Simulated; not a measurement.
Basis-set series for C₂H₂F₂Si (`C#C[SiH](F)F`). The species carries charge 0 and has multiplicity 1. Geometry: relaxed with PBE0-D4/def2-TZVP.

| functional | basis | functions | energy (Eh) | HOMO (eV) | LUMO (eV) |
| --- | --- | --- | --- | --- | --- |
| PBE0-D4 | def2-SVP | 84 | -565.93661 | -8.95 | -0.57 |
| PBE0-D4 | def2-QZVPP | 358 | -566.41722 | -9.03 | -0.87 |
| ωB97M-V | def2-SVP | 84 | -566.24657 | -11.20 | 1.61 |
| ωB97M-V | def2-QZVPP | 358 | -566.73313 | -11.29 | 1.10 |

Q: Give the rows for def2-TZVPP. (An estimate is asked.)

A: the program gave:
```
functional       basis  functions  energy (Eh)  HOMO (eV)  LUMO (eV)
   PBE0-D4  def2-TZVPP        194   -566.39141      -9.01      -0.80
   ωB97M-V  def2-TZVPP        194   -566.70943     -11.28       1.26
```

Positive LUMOs are unbound and depend on the basis.

Wall times of runs on this molecule (7 atoms): PBE0-D4/def2-SVP single point, 1.1 s; PBE0-D4/def2-TZVP vibrational analysis, 67 s. They ran on 2 threads (processor not recorded). The program was a development build.
